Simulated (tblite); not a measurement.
C5H6ClO2 (doublet state).
Numbering: `[CH3:1]/[C:2]([CH2:3][O:4])=[C:5](/[Cl:6])[CH:7]=[O:8]` (hydrogens: H9, H10, H11 on C1; H12, H13 on C3; H14 on C7)
Bond orders are those of one Lewis drawing.

Computed with GFN2-xTB (tblite), gas phase: L-BFGS steps from a force-field or distance-geometry start until the largest atomic force falls under 0.01 eV/Å.

Step 31: E = -715.9650 eV
```
atom  x, y, z in Å  |  force x, y, z in eV/Å
C1      0.0912    0.6556    1.3576   -0.007   0.006  -0.068
C2     -0.2304   -0.1183    0.1332   -0.054  -0.162  -0.097
C3     -1.4377   -1.0294    0.2238   -0.104  -0.110  -0.001
O4     -1.5465   -1.7982    1.2707    0.027   0.065   0.066
C5      0.4795   -0.0658   -1.0149   -0.038  -0.027  -0.005
Cl6     0.0413   -1.0801   -2.3743    0.049   0.109   0.093
C7      1.6528    0.7681   -1.2552    0.027  -0.019   0.004
O8      2.1160    1.5466   -0.4625    0.012   0.058   0.067
H9      1.0917    0.4245    1.7138    0.066  -0.045  -0.002
H10    -0.6353    0.4293    2.1333    0.031  -0.037   0.023
H11     0.0852    1.7190    1.1383    0.013   0.136  -0.026
H12    -1.4471   -1.6528   -0.7166   -0.098   0.023   0.075
H13    -2.3670   -0.4130    0.0814    0.076  -0.024  -0.107
H14     2.1058    0.6140   -2.2508    0.001   0.027  -0.021
```

Step 32: E = -715.9692 eV
```
atom  x, y, z in Å  |  force x, y, z in eV/Å
C1      0.0958    0.6469    1.3604    0.010   0.019  -0.061
C2     -0.2301   -0.1225    0.1357   -0.051  -0.141  -0.131
C3     -1.4375   -1.0291    0.2233   -0.126  -0.123   0.001
O4     -1.5783   -1.7672    1.2887    0.027   0.066   0.055
C5      0.4702   -0.0591   -1.0187    0.034  -0.091   0.008
Cl6     0.0502   -1.0790   -2.3779   -0.002   0.102   0.090
C7      1.6458    0.7700   -1.2569    0.020   0.065  -0.012
O8      2.1050    1.5524   -0.4659    0.041   0.073   0.106
H9      1.0987    0.4199    1.7103    0.098  -0.052  -0.005
H10    -0.6218    0.4158    2.1425    0.003  -0.046   0.009
H11     0.0852    1.7096    1.1417    0.008   0.171  -0.012
H12    -1.4275   -1.6737   -0.7030   -0.144   0.036   0.101
H13    -2.3582   -0.4052    0.0496    0.091  -0.074  -0.128
H14     2.1019    0.6206   -2.2518   -0.009  -0.004  -0.021
```

Step 33: E = -715.9745 eV
```
atom  x, y, z in Å  |  force x, y, z in eV/Å
C1      0.1005    0.6381    1.3613    0.032   0.031  -0.042
C2     -0.2315   -0.1297    0.1368   -0.025  -0.060  -0.108
C3     -1.4389   -1.0319    0.2231   -0.103  -0.101   0.025
O4     -1.6110   -1.7331    1.3093    0.010   0.072   0.017
C5      0.4603   -0.0524   -1.0230    0.126  -0.136   0.033
Cl6     0.0618   -1.0750   -2.3813   -0.065   0.065   0.046
C7      1.6390    0.7732   -1.2576    0.006   0.151  -0.009
O8      2.0936    1.5588   -0.4669    0.060   0.067   0.116
H9      1.1069    0.4142    1.7047    0.097  -0.047  -0.027
H10    -0.6063    0.4014    2.1527   -0.012  -0.040  -0.037
H11     0.0862    1.7017    1.1429   -0.002   0.141   0.010
H12    -1.4122   -1.6959   -0.6866   -0.187   0.011   0.105
H13    -2.3470   -0.3982    0.0149    0.084  -0.125  -0.125
H14     2.0980    0.6283   -2.2524   -0.022  -0.028  -0.003
```

**Question.** Estimate the geometry and energy of step 34. (The exact step hangs on the optimiser's Hessian estimate; all steps are aligned on step 33, rigid shifts and turns removed.)

**Answer.** E = -715.9805 eV, largest force 0.259 eV/Å
```
atom  x, y, z in Å  |  force x, y, z in eV/Å
C1      0.1044    0.6314    1.3575    0.062   0.035  -0.019
C2     -0.2350   -0.1388    0.1344    0.023   0.065  -0.035
C3     -1.4424   -1.0384    0.2246    0.022   0.003   0.003
O4     -1.6358   -1.7023    1.3283   -0.040   0.016   0.075
C5      0.4525   -0.0483   -1.0279    0.206  -0.142   0.068
Cl6     0.0746   -1.0678   -2.3863   -0.125   0.006  -0.031
C7      1.6335    0.7780   -1.2548   -0.008   0.190   0.008
O8      2.0835    1.5628   -0.4604    0.069   0.052   0.097
H9      1.1148    0.4080    1.6953    0.056  -0.028  -0.063
H10    -0.5915    0.3905    2.1595   -0.017  -0.022  -0.100
H11     0.0883    1.6970    1.1374   -0.012   0.057   0.042
H12    -1.4095   -1.7158   -0.6685   -0.209  -0.071   0.045
H13    -2.3343   -0.3946   -0.0115    0.008  -0.129  -0.114
H14     2.0962    0.6376   -2.2495   -0.035  -0.032   0.024
```

The energy changes by -0.0060 eV. The first-order estimate −F·Δx gives -0.0086 eV and the mean of the old and new forces, exact on a quadratic surface, -0.0061 eV. The step makes an angle of 76° with the force vector and moves no atom by more than 0.044 Å.

The cost below is that of the whole relaxation. The run took 0.49 s of wall time on one thread of an Arm Neoverse V2, shared host with 96 logical CPUs at a one-minute load of 46.
